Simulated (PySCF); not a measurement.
A species of formula C9H13F has this rotational fingerprint, computed with PBE0-D3(BJ)/def2-SVP geometry optimisation, gas phase in PySCF:

| Property | Result |
| --- | --- |
| Rotational constants | A = 2532, B = 1026, C = 950.9 MHz |
| Dipole components | \|μa\| = 1.59 D, \|μb\| = 1.01 D, \|μc\| = 0.46 D |
| Inertial defect | -160.80 u·Å² |
| κ | -0.91 |

Question: Which structure is it? (One computed conformer of each.)
A. `[CH2:1]=[CH:2][C@@H:3]1[CH2:4][C@@H:5]2[CH2:6][C@:7]2([CH2:8][F:9])[CH2:10]1` with C1–C2–C3–C4 -121°, C6–C7–C8–F9 151°, C2–C3–C4–C5 -155°, C3–C4–C5–C6 83°, C4–C5–C6–C7 -96°, C5–C6–C7–C8 -111°
B. `[CH3:1][CH2:2][C@@:3]12[CH:4]=[CH:5][C@@:6]([F:7])([CH2:8][CH2:9]1)[CH2:10]2` with C1–C2–C3–C4 60°
C. `[F:1][C:2]1=[C:3]=[CH:4][CH2:5][CH2:6][CH2:7][CH2:8][CH2:9][CH2:10]1` with C3–C4–C5–C6 66°, C4–C5–C6–C7 -58°, C5–C6–C7–C8 95°, C6–C7–C8–C9 -141°
D. `[CH2:1]=[CH:2][CH2:3][C@@H:4]1[CH2:5][C@@H:6]1/[CH:7]=[CH:8]\[CH2:9][F:10]` with C1–C2–C3–C4 -120°, C2–C3–C4–C5 -87°, C5–C6–C7–C8 161°, C7–C8–C9–F10 -175°
E. `[CH3:1][CH2:2][C@@H:3]1[CH2:4][C@@H:5]2[CH:6]=[CH:7][C@@:8]1([F:9])[CH2:10]2` with C1–C2–C3–C4 -69°
F. `[CH2:1]=[CH:2][C:3]1=[CH:4][C@@H:5]([F:6])[C@@H:7]([CH2:8][CH3:9])[CH2:10]1` with C1–C2–C3–C4 -178°, C5–C7–C8–C9 -177°, C3–C4–C5–F6 -102°, C4–C5–C7–C8 -151°, C5–C7–C10–C3 22°, C2–C3–C10–C7 168°

Answer: B. It is CC[C@@]12C=C[C@@](F)(CC1)C2, a near-prolate asymmetric top, point group C1. The candidates at the same level (rigid rotor, commonest isotopes):

```tsv
SMILES	A (MHz)	B (MHz)	C (MHz)	μa (D)	μb (D)	μc (D)	Δ (u·Å²)	point group	rotor
C=CC1=C[C@@H](F)[C@@H](CC)C1	1918	911.9	666.5	0.72	1.13	1.10	-59.39	C1	asymmetric top
C=C[C@@H]1C[C@@H]2C[C@]2(CF)C1	2222	879.9	733.2	0.38	1.36	0.69	-112.50	C1	asymmetric top
CC[C@@H]1C[C@@H]2C=C[C@@]1(F)C2	1988	1221	1001	0.19	1.77	0.05	-163.54	C1	asymmetric top
FC1=C=CCCCCCC1	1751	1132	781.9	1.49	1.28	0.70	-88.48	C1	asymmetric top
CC[C@@]12C=C[C@@](F)(CC1)C2	2532	1026	950.9	1.59	1.01	0.46	-160.80	C1	near-prolate asymmetric top
C=CC[C@@H]1C[C@@H]1/C=C\CF	2983	468.5	434.8	1.75	0.86	0.45	-85.89	C1	near-prolate asymmetric top
```

`C=CC[C@@H]1C[C@@H]1/C=C\CF` has B 54 % too low; `C=CC1=C[C@@H](F)[C@@H](CC)C1` has C 30 % too low; `FC1=C=CCCCCCC1` has A 31 % too low; `C=C[C@@H]1C[C@@H]2C[C@]2(CF)C1` has C 23 % too low; `CC[C@@H]1C[C@@H]2C=C[C@@]1(F)C2` has A 22 % too low. No structure here is proved a minimum.

Run times: 6 timed runs behind this (PBE0-D3(BJ)/def2-SVP geometry optimisation; inputs of 23 atoms) needed 91 s to 3.8 min of wall time each (median 2.6 min), on one thread of Arm Neoverse V1 or Intel Xeon Platinum 8488C (where recorded). Some hosts were shared, so the times are rough.
